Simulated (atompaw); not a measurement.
# Pa: PAW (atompaw) pseudisation with PBE, scalar-relativistic reference atom.

Input for atompaw 4.2.0.5:

```
Pa 91
GGA-PBE scalarrelativistic loggrid 2001 logderivrange -9 5 351
7 7 6 5 0 0
7 1 0
6 2 1.5
5 3 1.5
0 0 0
c
c
c
c
c
v
v
c
c
c
c
v
v
c
c
v
v
c
v
3
3.00 2.50 2.00 2.95
n
n
n
y
0.65
n
custom rrkj gramschmidtortho sinc
bessel
2.50
2.75
3.00
3.00
1.60
1.70
1.55
1.55
PWSCFOUT
UPFDX 0.0125d0 UPFXMIN -7.d0 UPFZMESH 91.d0
END
```

Command:

```bash
atompaw < Pa.input > Pa.log
```

Resulting log (summary file):

```
Completed calculations for Pa (AE)

 Exchange-correlation type: GGA, Perdew-Burke-Ernzerhof

 Radial integration grid is logarithmic
 r0 =   7.6178356E-05 h =   6.9322304E-03   n =      2001 rmax =   8.0000000E+01

 Scalar relativistic calculation

 AEatom converged in  38 iterations
   nz     =  91.00
   delta  =       4.313333812292E-16

 All Electron Orbital energies:
  n  l      occupancy      energy
  1  0      2.0000000E+00 -8.3095152E+03
  2  0      2.0000000E+00 -1.5472609E+03
  3  0      2.0000000E+00 -3.8925690E+02
  4  0      2.0000000E+00 -9.8561001E+01
  5  0      2.0000000E+00 -2.1815322E+01
  6  0      2.0000000E+00 -3.4529582E+00
  7  0      2.0000000E+00 -3.1902593E-01
  2  1      6.0000000E+00 -1.2893666E+03
  3  1      6.0000000E+00 -3.1750199E+02
  4  1      6.0000000E+00 -7.5124047E+01
  5  1      6.0000000E+00 -1.4628466E+01
  6  1      6.0000000E+00 -1.7182406E+00
  7  1      0.0000000E+00 -8.8473483E-02
  3  2      1.0000000E+01 -2.5441683E+02
  4  2      1.0000000E+01 -5.1244544E+01
  5  2      1.0000000E+01 -6.9894807E+00
  6  2      1.5000000E+00 -2.0102979E-01
  4  3      1.4000000E+01 -2.5804188E+01
  5  3      1.5000000E+00 -2.7119232E-01

 Total energy
   Total                    :   -54411.80867609921552

 ---
 Completed calculations for Pa (SC)

 Exchange-correlation type: GGA, Perdew-Burke-Ernzerhof

 Radial integration grid is logarithmic
 r0 =   7.6178356E-05 h =   6.9322304E-03   n =      2001 rmax =   8.0000000E+01

 Scalar relativistic calculation

 SCatom converged in   2 iterations
   nz     =  91.00
   delta  =       9.627207419752E-18

 Valence Electron Orbital energies:
  n  l      occupancy      energy
   6  0      2.0000000E+00 -3.4529582E+00
   7  0      2.0000000E+00 -3.1902593E-01
   6  1      6.0000000E+00 -1.7182406E+00
   7  1      0.0000000E+00 -8.8473483E-02
   5  2      1.0000000E+01 -6.9894807E+00
   6  2      1.5000000E+00 -2.0102979E-01
   5  3      1.5000000E+00 -2.7119232E-01

 Total energy
   Total                    :   -54411.80867610016867
   Valence                  :    -1273.04957813622195

 PAW parameters:
       lmax =            3
         rc =    3.0133648230640806
        irc =         1528
   rc_shape =    2.5163623655900049
    rc_vloc =    2.0017923789567220
    rc_core =    2.9513423873679718
   Vloc: truncated form - Vps(r)=A.sin(qr)/r for r<rc
   Projector type: RRKJ pseudization + Gram-Schmidt ortho.
   Sinc^2 compensation charge shape zeroed at   2.5164E+00

 Number of basis functions     8
 No.   n  nodes  l      Energy         Cp coeff         Occ
  1    6    5    0   -0.3452958E+01  0.1000000E+01  0.2000000E+01
  2    7    6    0   -0.3190259E+00 -0.1537709E+00  0.2000000E+01
  3    6    4    1   -0.1718241E+01  0.1000000E+01  0.6000000E+01
  4    7    5    1   -0.8847348E-01 -0.1220334E+01  0.0000000E+00
  5    5    2    2   -0.6989481E+01  0.1000000E+01  0.1000000E+02
  6    6    3    2   -0.2010298E+00  0.2703220E+00  0.1500000E+01
  7    5    1    3   -0.2711923E+00  0.1000000E+01  0.1500000E+01
  8  999    2    3    0.6500000E+00  0.6686429E-02  0.0000000E+00

 Eigenvalues of overlap operator (in the basis of projectors):
    1        2.52707509E-02
    2        3.46918650E-02
    3        6.00656438E-01
    4        1.10197525E+00
    5        1.33368992E+00
    6        6.43012452E+00
    7        1.48191341E+01
    8        5.91986556E+02

 Orbital leakage outside PAW augmentation regions
   orb  is_core?  %out_of_sphere
   1 0    T           0.00
   2 0    T           0.00
   3 0    T           0.00
   4 0    T          -0.00
   5 0    T           0.00
   6 0    F           0.63
   7 0    F          78.30
   2 1    T           0.00
   3 1    T           0.00
   4 1    T           0.00
   5 1    T           0.00
   6 1    F           4.66
   7 1    F          95.28
   3 2    T           0.00
   4 2    T           0.00
   5 2    F           0.00
   6 2    F          47.56
   4 3    T           0.00
   5 3    F           5.11

 Summary of PAW energies
   Total valence energy     :  -1273.05106354651070
   Smooth energy            :     67.67606585009894
   One center               :  -1340.72712939660960
   Smooth kinetic           :     80.95450311394025
   Vloc energy              :      1.01674447045694
   Smooth exch-corr         :    -22.37653010338052
   One-center xc            :   -902.74353424622871
```

The run took about 10 s on one core of a shared server CPU.
